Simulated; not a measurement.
Molecule: sum formula HSiO (charge 0, doublet). It need not be the lowest isomer of its formula. SMILES: O[Si]

Atoms: Si1, O2, H3. Bonds: Si1-O2, O2-H3.

Optimised bond lengths (Å) and angles (degrees) at several levels: PBE/def2-TZVP with the program; wB97X-V/def2-TZVP with the program; MP2/def2-TZVP with the program.

```
coordinate  PBE/def2-TZVP  wB97X-V/def2-TZVP  MP2/def2-TZVP
----------  -------------  -----------------  -------------
Si1-O2              1.671              1.652            ___
O2-H3               0.974              0.963            ___
Si1-O2-H3           117.6              119.1            ___
```

Q: What belongs in the gaps?

A: 
- Si1-O2, MP2/def2-TZVP: 1.658
- O2-H3, MP2/def2-TZVP: 0.967
- Si1-O2-H3, MP2/def2-TZVP: 117.2
